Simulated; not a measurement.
Results of a calculation; reference values are marked as such.
All-electron atom: Cd+ in [Kr] 4d10 5s1. Code: a radial shooting solver on a logarithmic mesh with Libxc functionals. Model: scalar-relativistic Kohn-Sham, exchange-only LDA, spin-polarised, spherical densities, point nucleus; open shells are filled with parallel spins first (spin-orbit coupling, left out, can overturn this in heavy ions).

Normalised radial functions P(r) = r R(r), r in bohr:

r           4s up    4p up    5s up
0.001205   0.0584   0.0012   0.0174
0.001856   0.0846   0.0025   0.0252
0.002836   0.1196   0.0053   0.0356
0.004369   0.1653   0.0114   0.0493
0.00673    0.2178   0.0242   0.0649
0.01037    0.2645   0.0504   0.0788
0.01584    0.2770   0.0994   0.0825
0.0244     0.2080   0.1851   0.0619
0.03758    0.0096   0.3062   0.0026
0.05789   -0.2877   0.4113  -0.0859
0.08917   -0.4595   0.3574  -0.1364
0.1363    -0.1676  -0.0036  -0.0475
0.2099     0.5073  -0.5273   0.1532
0.3233     0.5908  -0.5244   0.1637
0.498     -0.4517   0.3611  -0.1612
0.7609    -1.2416   1.1320  -0.3015
1.172     -0.8160   0.8958   0.1284
1.805     -0.2002   0.3017   0.6178
2.781     -0.0160   0.0405   0.6335
4.249     -0.0003   0.0016   0.3020
6.546     0.0000   0.0000   0.0561

4s up: eigenvalue -113.13 eV, 3 radial nodes at r = 0.0382, 0.153, 0.426 bohr, <r> = 0.879 bohr, 90 % of the charge inside 1.28 bohr. 4p up: eigenvalue -74.321 eV, 2 radial nodes at r = 0.136, 0.430 bohr, <r> = 0.961 bohr, 90 % of the charge inside 1.42 bohr. 5s up: eigenvalue -12.908 eV, 4 radial nodes at r = 0.0381, 0.152, 0.413, 1.06 bohr, <r> = 2.66 bohr, 90 % of the charge inside 3.94 bohr.

Run time: the calculation behind this needed 0.28 s of wall time on one thread of Arm Neoverse N1. The host was shared with other jobs.
